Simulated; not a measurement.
A set of 12 reactions (group exchange), with CCSD(T)/CBS values in kJ/mol:

```json
{"reaction": "`FCBr` + `[SiH3]OBCl` → `FCB(Cl)O[SiH3]` + HBr", "ΔE": "-50.4"}
{"reaction": "`BC=C=C=S` + `[AlH2][O][SiH3]` → `[BH2][AlH][O][SiH3]` + `C=C=C=S`", "ΔE": "52.4"}
{"reaction": "`CCCNC` + `CCC` → `CCCCCC` + CH₃NH₂", "ΔE": "-18.7"}
{"reaction": "`[CH3][GeH]([F])[SH]` + `CC(C)(C)NN` → `[CH3][GeH]([F])[NH]C(C)(C)C` + `NS`", "ΔE": "-30.2"}
{"reaction": "`BC#CF` + `F[CH2][GeH3]` → `B[CH](F)[GeH3]` + `C#CF`", "ΔE": "37.0"}
{"reaction": "`C=C([BH][AlH2])OC` + `C=N` → `C=C(C=N)OC` + `[BH2][AlH2]`", "ΔE": "29.6"}
{"reaction": "`B[C@@H](F)[C@H](O)F` + CH₄ → `BC(C)F` + `OCF`", "ΔE": "19.8"}
{"reaction": "`[SiH3]O[SiH](S)Cl` + `[CH3][GaH][SH]` → `[SiH3][CH2][GaH][SH]` + `O[SiH](S)Cl`", "ΔE": "92.7"}
{"reaction": "`C[SiH2][SiH](O)O` + `C[SiH](Cl)Cl` → `O[SiH](O)C[SiH](Cl)Cl` + `C[SiH3]`", "ΔE": "-40.2"}
{"reaction": "`CC[O][InH2]` + `NCB[TeH]` → `[InH2][BH][TeH]` + `CCOCN`", "ΔE": "67.8"}
{"reaction": "`NC#[C][AlH][NH2]` + `C[SiH2]Cl` → `[NH2][AlH][CH2][SiH2]Cl` + `C#CN`", "ΔE": "58.5"}
{"reaction": "`[SiH3][C@@H]1N[Si@H]1Cl` + `C1=NC1` → `[SiH3]C1=NC1` + `Cl[SiH]1CN1`", "ΔE": "-12.7"}
```

Computed with an electronic-structure code on PBE0-D4/def2-TZVP structures; ΔE is electronic, products minus reactants. CCSD(T)/CBS adds triple-zeta CCSD(T) − MP2 to the extrapolated MP2 energy (def2 sets, frozen cores). This one scheme is used for every species. DFT in def2-TZVPP. Elements past krypton have def2 core potentials. For Br, Ga, Ge, In, Te outer-core shells are correlated without core-valence functions, which leaves a few kJ/mol of doubt a bond. Scalar relativity is left out up to krypton. One conformer a species, not always the lowest.

Q: Give the mean, mean absolute and largest difference (level minus CCSD(T)/CBS, kJ/mol) for: PBE-D4, r2SCAN-D4, PBE0-D4, B2PLYP, PBE, PBE0, HF/def2-TZVPP, MP2/def2-TZVPP, SCS-MP2/def2-TZVPP, CCSD(T)/def2-TZVPP, MP2/def2-QZVPP, SCS-MP2/def2-QZVPP, HF/CBS(def2), CCSD/CBS(def2). (Best estimate.)

A: the program gave:
```tsv
level	mean	mean absolute	largest
PBE-D4	1.5	6.3	13.4
r2SCAN-D4	2.2	3.6	10.2
PBE0-D4	0.2	4.4	12.4
B2PLYP	3.2	4.7	8.5
PBE	2.8	8.6	18.1
PBE0	1.4	6.7	16.2
HF/def2-TZVPP	4.0	10.9	24.2
MP2/def2-TZVPP	0.2	2.6	8.6
SCS-MP2/def2-TZVPP	1.1	4.1	6.7
CCSD(T)/def2-TZVPP	-0.3	1.8	-9.2
MP2/def2-QZVPP	0.5	2.5	8.7
SCS-MP2/def2-QZVPP	1.4	3.8	7.0
HF/CBS(def2)	4.4	11.0	26.8
CCSD/CBS(def2)	-0.1	1.5	-3.9
```

The largest T1 diagnostic in the set is 0.019, for `C=C=C=S` (customary mark 0.02).

CCSD(T)/CBS is a level of theory with its own doubt, and the functionals carry their triple-zeta basis error, so these figures describe this set and don't rank the functionals.

Wall-clock times of runs on species here (2 to 22 atoms): PBE-D4/def2-TZVPP single point (48 runs), 0.3 to 14 s each on 2 to 6 threads, plus one NVIDIA H100 GPU for 4 of the runs; r2SCAN-D4/def2-TZVPP single point (48 runs), 0.6 to 17 s each on 2 to 6 threads, plus one NVIDIA H100 GPU for 4 of the runs; PBE0-D4/def2-TZVP relaxation (48 runs), 0.85 s to 4.2 min each on 2 to 6 threads, plus one NVIDIA H100 GPU for 4 of the runs; PBE0-D4/def2-TZVP vibrational analysis (34 runs), 1.7 s to 5.3 min each on 2 to 4 threads. They ran on various AMD EPYC, Arm Neoverse and Intel Xeon processors (where recorded). Some hosts and some GPUs were shared, so the times are rough. The program was a development build.
